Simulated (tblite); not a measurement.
Species: C6H10FNSi.
Cartesian coordinates in Å at the GFN2-xTB level; atoms count from 1:
```xyz
19
C6H10FNSi angstrom
C      3.7539    0.2477    0.7655
C      2.5023   -0.1026    0.1299
C      1.4747   -0.3940   -0.4158
C      0.2055   -0.7230   -1.0292
C     -0.6247    0.4963   -1.4794
Si    -2.0948   -0.2464   -0.5129
C     -2.8685    0.6617    0.9829
F     -4.1448    1.0815    0.6622
N     -0.7705   -1.2423   -0.0669
H      4.5849    0.0566    0.0872
H      3.7530    1.3036    1.0353
H      3.8915   -0.3469    1.6683
H      0.3732   -1.4253   -1.8570
H     -0.7213    0.5768   -2.5561
H     -0.2137    1.4266   -1.0980
H     -3.1884   -0.7772   -1.3366
H     -2.9720    0.0043    1.8483
H     -2.3198    1.5540    1.2905
H     -0.6303   -2.1423    0.3618
```

Computed with GFN2-xTB (tblite): harmonic, unscaled wavenumbers at the GFN2-xTB geometry, gas phase. This tight-binding method is rough: wavenumbers can miss measured ones by several per cent, in bad cases by 10 to 20. Modes of hydrogen on silicon can be 10 to 20 % off. One conformer, not necessarily the lowest. The optimisation stopped once no atom felt more than 0.01 eV/Å.

Lowest wavenumbers of the output (negative numbers stand for imaginary wavenumbers):
```
mode    cm-1
  1     -34.8
  2      25.2
  3      36.8
  4     101.9
  5     131.7
  6     138.7
  7     202.0
  8     251.0
  9     271.5
 10     283.2
```

Is this structure a minimum?

Not by this Hessian. 1 mode is imaginary beyond 20i (35i cm⁻¹), so at this level the point lies at or near a first-order saddle. The curvature is small, so loose convergence or finite differences may be the whole cause.

Which atoms move in the imaginary mode?

35i: H10 (methyl hydrogen) 34 %, H12 (methyl hydrogen) 33 %, H11 (methyl hydrogen) 32 %. These are shares of the mass-weighted motion.

What is the remedy?

Step along that mode in both directions, optimise again with tighter thresholds and repeat the frequencies. The zero-point energy of this point (90.3 kcal/mol) counts the 50 real modes alone, and thermal corrections from it aren't those of a minimum.

Hardware: one thread, Intel Xeon at 2.50 GHz (x86_64), no GPU, shared host. Cost: 4.6 s wall, 2.4 s CPU. The figure is for the frequency step alone.
